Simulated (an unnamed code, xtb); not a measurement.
One start, two levels: Cl2Cu2, start arrangement: linear chain, atoms in the order Cu-Cl-Cu-Cl.

```xyz
4

Cu    -1.0660    -2.2596    -2.3784
Cl    -0.3553    -0.7532    -0.7928
Cu     0.3553     0.7532     0.7928
Cl     1.0660     2.2596     2.3784
```
Charge 0, spin multiplicity 1.

With GFN2-xTB (xtb 6.7.1) the first stationary point (saddle of order 2, 54i, 53i cm⁻¹; C∞v, probably held by the symmetry of the start) lies 41.11 kJ/mol below the start; after following the imaginary mode down by a further 43.6 kJ/mol, the atoms rearrange to a network that is planar, 4 bonds (1 Cl with 1 neighbour, 1 Cl with 2 neighbours, 1 Cu with 2 neighbours, 1 Cu with 3 neighbours); point group Cs.

### Question
What does PBE0-D3(BJ)/def2-TZVP, restricted (unnamed code) give from the same start?

### Answer
A different structure: the first stationary point (saddle of order 2, 80i, 80i cm⁻¹; C∞v, probably held by the symmetry of the start) lies 37.87 kJ/mol below the start; after following the imaginary mode down by a further 116.2 kJ/mol, the atoms rearrange to a network that is planar, 4 bonds (2 Cl with 2 neighbours, 2 Cu with 2 neighbours); point group D2h.
Bonds (Å): Cu1–Cl2 2.259, Cu1–Cl4 2.260, Cl2–Cu3 2.259, Cu3–Cl4 2.260; angles (°): Cl2–Cu1–Cl4 115.3, Cu1–Cl2–Cu3 64.7, Cl2–Cu3–Cl4 115.3, Cu1–Cl4–Cu3 64.7.  Bonds are judged by distance (1.2 times the sum of covalent radii, 1.32 for bridging hydrogen, 1.5 where pieces are held stiffly; atoms across a flat four-ring of two O, N, S or halogen bridges, and doubly bridged s-block atoms, are not joined).
